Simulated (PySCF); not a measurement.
## Electron correlation in Cm⁸³⁺ (curium, charge +83)

[Ne] 3s2 3p1, 2P determinant. Calculation: PySCF 2.14, in an uncontracted even-tempered set (16 s from 30 bohr⁻², ratio 2.5; 13 p from 39 bohr⁻², ratio 2.5; 4 d from 150 bohr⁻², ratio 2.7; 4 f from 220 bohr⁻², ratio 2.7); the spin-free X2C one-electron Hamiltonian (Gaussian nucleus). Frozen: 1s2; 11 electrons correlated; the 18 highest virtual orbitals of each spin left out.

| level | correlation energy (mhartree) |
| --- | --- |
| CCSD | -541.67 |
| (T) | -0.16 |
| CCSD(T) | -541.83 |

Diagnostics: T1 = 0.00011, D1 = 0.0005, largest double amplitude 0.016.

Is a single reference adequate?

Yes, within this model without spin-orbit coupling: T1 lies below 0.03 and no double amplitude reaches 0.07.

At this charge the one-electron X2C treatment keeps the bare 1/r₁₂, with no two-electron picture change or Breit term. The effect here is smaller than on the frozen 1s shell; and a scalar Hamiltonian misses the large spin-orbit splitting of the p shells, which matters for ns² → np² pairs.
